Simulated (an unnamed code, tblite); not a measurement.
Removing and adding an electron: Cu(AsH3)(SeMe) (CH₆AsCuSe). The state is a singlet with charge 0. Geometry: PBE-D4/def2-SVP. The unnamed code, gas phase; energy differences of separate SCF runs; the oxidised species was run as a doublet alone; the reduced species was run as a doublet alone.

```xyz
10

Cu   -0.727    0.457   -0.033
As   -0.010    2.296   -1.182
H     1.166    3.139   -0.685
H    -0.966    3.465   -1.415
H     0.476    2.189   -2.630
Se   -1.515   -1.331    1.094
C     0.165   -2.390    1.190
H     0.530   -2.658    0.181
H    -0.075   -3.320    1.740
H     0.955   -1.846    1.740
```

The xTB rows come from tblite. Correlated methods freeze 28 core orbitals; core or outer-core shells of As, Se are correlated, in sets that lack core-valence functions. The rows differ in basis, and correlated rows in double-zeta sets carry the largest basis error.

```csv
level,−HOMO (eV),vertical IE (eV),−LUMO (eV),vertical EA (eV),HOMO–LUMO gap (eV),IE − EA (eV),remarks
GFN1-xTB,9.59,12.77,7.25,4.39,2.34,8.39,–
GFN2-xTB,9.01,11.80,6.41,3.78,2.60,8.02,–
HF/def2-SVP,–,5.84,–,–,–,–,–
PBE-D4/def2-TZVP,4.25,7.12,1.72,–,2.53,–,–
PBE-D4/def2-TZVPD,4.36,–,1.92,-0.04,2.44,–,HOMO above zero (-1 doublet)
r2SCAN-D4/def2-TZVP,4.42,7.11,1.56,–,2.86,–,–
r2SCAN-D4/def2-TZVPD,4.50,–,1.73,-0.11,2.77,–,HOMO above zero (-1 doublet)
PBE0-D4/def2-TZVP,5.18,7.10,0.95,–,4.23,–,–
PBE0-D4/def2-TZVPD,5.26,–,1.19,-0.16,4.07,–,HOMO above zero (-1 doublet)
MP2/def2-SVP,–,6.79,–,–,–,–,–
CCSD/def2-SVP,–,6.63,–,–,–,–,–
CCSD(T)/def2-SVP,–,6.69,–,–,–,–,–
```

   A HOMO above zero means that the electron is unbound at that level or that self-interaction error raises the level; the energy of removing that electron tells which. Raw xTB energy differences between charge states are shifted by several eV; the methods need an empirical correction for them. A negative affinity means that the extra electron isn't bound; its size then hangs on the basis.

Run times (inputs of 10 atoms), wall time on Arm Neoverse V2: PBE0-D4/def2-TZVP single point in the unnamed code (2 runs), 4.9 to 9 s each on 4 threads; r2SCAN-D4/def2-TZVP single point in the unnamed code (2 runs), 5.5 to 13 s each on 4 threads; PBE0-D4/def2-TZVPD single point in the unnamed code (2 runs), 6.5 to 65 s each on 4 threads. The hosts were shared, so the times are rough. The unnamed code was a development build.
